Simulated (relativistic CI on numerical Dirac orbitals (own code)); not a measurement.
A reference radial Dirac CI calculation of Bh III gave the lowest total energy -41654.88805 Ha in 13 SCF steps, from this input:

```
atom Bh  Z=107  charge=2  electrons=105
nucleus A=270  rms_radius_fm=5.9733
hamiltonian dirac-coulomb  breit=on  qed=on  c_scale=1
orbitals kli  potential=per-configuration
slater_scale 1
correlation none
mixing on
grid step=0.0125 r_max=107.9
scf mixing=0.4 start=green max_iterations=150 tolerance=2e-08 node_fill=0.05
configurations
  [Rn] 5f14 6d4 7s
end
```

One setting was then changed, and the output read:

```
SCF 1: [Rn] 5f14 6d4 7s
 iter      energy (Ha)   residual   last orbital (Ha)
    1    -41703.042724   3.16e+00     -1.68959
    2    -41762.682348   1.36e+00     -1.07707
    3    -41768.005070   5.09e-01     -0.94680
    4    -41768.810154   2.45e-01     -0.99043
    5    -41768.949083   4.41e-02     -0.99529
    6    -41768.970917   1.09e-02     -1.00521
    7    -41768.971446   3.61e-03     -1.00833
    8    -41768.972494   9.66e-04     -1.00959
    9    -41768.972404   4.39e-04     -1.00953
   10    -41768.972319   3.59e-06     -1.00946
   11    -41768.972320   2.45e-07     -1.00947
   12    -41768.972320   1.22e-07     -1.00947
   13    -41768.972320   3.58e-09     -1.00947
orbital energies (Ha): 5f5/2 -2.2599  5f7/2 -2.1122  6s -4.4127  6p1/2 -3.2651  6p3/2 -2.2421  6d3/2 -1.0070  6d5/2 -0.9345  7s -1.0095
configuration averages (Ha): Dirac-Coulomb, Breit, QED
  6d4 7s                      -41768.972320    0.000000   47.847975
levels: no., configuration, term, J, E (cm-1), weight
   1 6d4 7s                 6D   1/2              0.0  0.75
   2 6d4 7s                 6D   3/2           3935.3  0.88
   3 6d4 7s                 6D   5/2           7679.6  0.92
   4 6d4 7s                 6D   7/2          10903.0  0.88
   5 6d4 7s                 6D   9/2          13615.1  0.77
   6 6d4 7s                 4P   1/2          21623.9  0.44
   7 6d4 7s                 4H   7/2          23832.6  0.55
   8 6d4 7s                 4H   9/2          25827.4  0.51
   9 6d4 7s                 4G   5/2          27234.9  0.50
  10 6d4 7s                 4F   3/2          27290.2  0.34
  11 6d4 7s                 4H   11/2         30159.9  0.73
  12 6d4 7s                 4F   3/2          31053.3  0.43
  13 6d4 7s                 4G   7/2          31136.2  0.34
  14 6d4 7s                 4D   1/2          31757.0  0.55
lowest total energy -41721.338425 Ha
end: converged
```

Q: Which setting was changed?
A. Breit term
B. charge
C. SCF tolerance
D. SCF mixing

A: A. The Breit term off.
